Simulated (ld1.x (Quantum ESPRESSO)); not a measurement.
**How hard is this Es (Z = 99) ultrasoft potential?**

ld1.x (Quantum ESPRESSO) 7.5 input, shortened:

```
&input
   title='Es', zed=99., rel=1, dft='PBE', iswitch=3,
   config='[Rn] 5f10 6d0 7s0 7p0'
 /
 &inputp
   pseudotype=3, tm=.true., lloc=-2, rcloc=2.70,
   nlcc=.true., new_core_ps=.true.,
   which_augfun='PSQ', rmatch_augfun_nc=.true.
 /
8
6S  1  0   2.00   0.00  1.65  2.05  0.0
7S  2  0   0.00   0.00  1.65  2.05  0.0
6P  2  1   6.00   0.00  2.30  2.65  0.0
7P  3  1   0.00   0.00  2.30  2.65  0.0
6D  3  2   0.00   0.00  2.65  3.25  0.0
6D  3  2   0.00  -1.35  2.65  3.25  0.0
5F  4  3  10.00   0.00  1.00  1.15  0.0
5F  4  3   0.00  -1.25  1.00  1.15  0.0
 &test
   configts(1)='5f10 6s2 6p6 6d0 7s0 7p0'
 /
```

The pseudo-atom Hamiltonian at the reference potential is diagonalised in spherical Bessel functions j_l(qr) that vanish at 20 bohr, with q² up to the cutoff. All-electron valence levels (Ry): 6s -6.4061, 7s -1.7832, 6p -3.8405, 7p -1.2510, 6d -1.7235, 5f -2.4892.

Q: How do the lowest levels (Ry) of each channel move with the cutoff, and are there ghosts?

A:

| cutoff (Ry) | s #1 | s #2 | s #3 | p #1 | p #2 | p #3 | d #1 | d #2 | f #1 | f #2 | Σ f·Δε (mRy) |
| --- | --- | --- | --- | --- | --- | --- | --- | --- | --- | --- | --- |
| 8 | -6.3589 | -1.7082 | -0.7774 | -3.8259 | -1.1560 | -0.5847 | -1.7208 | -0.7298 | -0.7296 | -0.4262 | 17780.0 |
| 15 | -6.4054 | -1.7692 | -0.7984 | -3.8401 | -1.2362 | -0.6164 | -1.7234 | -0.7365 | -0.7884 | -0.4520 | 17013.1 |
| 21 | -6.4057 | -1.7822 | -0.8027 | -3.8405 | -1.2501 | -0.6225 | -1.7235 | -0.7365 | -0.8244 | -0.4666 | 16650.7 |
| 35 | -6.4061 | -1.7831 | -0.8030 | -3.8405 | -1.2509 | -0.6229 | -1.7235 | -0.7365 | -1.0239 | -0.5306 | 14655.0 |
| 50 | -6.4061 | -1.7832 | -0.8030 | -3.8405 | -1.2510 | -0.6229 | -1.7235 | -0.7365 | -1.6247 | -0.6154 | 8646.8 |
| 60 | -6.4061 | -1.7832 | -0.8030 | -3.8405 | -1.2510 | -0.6230 | -1.7235 | -0.7365 | -2.0274 | -0.6411 | 4619.6 |
| 90 | -6.4061 | -1.7832 | -0.8030 | -3.8405 | -1.2510 | -0.6230 | -1.7235 | -0.7365 | -2.4685 | -0.6596 | 208.4 |
| 120 | -6.4061 | -1.7832 | -0.8030 | -3.8405 | -1.2510 | -0.6230 | -1.7235 | -0.7365 | -2.4870 | -0.6603 | 23.5 |
| 180 | -6.4061 | -1.7832 | -0.8030 | -3.8405 | -1.2510 | -0.6230 | -1.7235 | -0.7365 | -2.4891 | -0.6604 | 2.6 |
| 230 | -6.4061 | -1.7832 | -0.8030 | -3.8405 | -1.2510 | -0.6230 | -1.7235 | -0.7365 | -2.4892 | -0.6604 | 1.2 |
| 350 | -6.4061 | -1.7832 | -0.8030 | -3.8405 | -1.2510 | -0.6230 | -1.7235 | -0.7365 | -2.4893 | -0.6604 | 0.0 |
| 400 | -6.4061 | -1.7832 | -0.8030 | -3.8405 | -1.2510 | -0.6230 | -1.7235 | -0.7365 | -2.4893 | -0.6604 | 0.0 |

Result: no extra level below or beside the all-electron valence levels (s, p, d, f tested); 10 mRy is reached at 160 Ry and 1 mRy at 260 Ry.

The run behind this took 4 s of wall time on one thread (processor not recorded).
